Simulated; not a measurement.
Species: Bk LXXV. Configuration: [Ar] 3d5. Method: scalar-relativistic Kohn-Sham, exchange-only LDA, spin-polarised, spherical densities, point nucleus; open shells are filled with parallel spins first (spin-orbit coupling, left out, can overturn this in heavy ions); computed with a radial shooting solver on a logarithmic mesh with Libxc functionals.

Radial electron density D(r) = 4 pi r^2 rho(r):

r (bohr)   D(r) (e/bohr)  spin D(r)
0.0005831          14.98  -0.000789
0.0007354          20.16   -0.00105
0.0009274          26.92   -0.00140
0.00117            35.59   -0.00183
0.001475           46.45   -0.00235
0.00186            59.67   -0.00297
0.002346           75.12   -0.00366
0.002958           92.23   -0.00436
0.003731           109.7   -0.00497
0.004705           125.6   -0.00530
0.005934           137.2   -0.00492
0.007483           141.9   -0.00267
0.009437           138.8    0.00511
0.012              129.8     0.0316
0.01513            122.5      0.113
0.01908            125.8      0.351
0.02406            144.2       1.01
0.03035            169.9       2.64
0.03827            182.3       6.26
0.04826            164.6       13.2
0.06086            127.6       24.0
0.07676            106.2       36.5
0.0968             114.6       44.4
0.1221             119.1       40.9
0.154              86.63       26.5
0.1957             36.61       10.7
0.2468             8.489       2.54
0.3113            0.9277      0.299
0.3925           0.04027     0.0147
0.495          0.0005577   0.000238

D(r) has 3 maxima, at r = 0.00766, 0.0380, 0.114 bohr, and minima at 0.0161, 0.0793 bohr, inside which lie 1.84, 10.95 electrons.

Time and hardware: the run behind this took 0.14 s of wall time on one thread (processor not recorded).
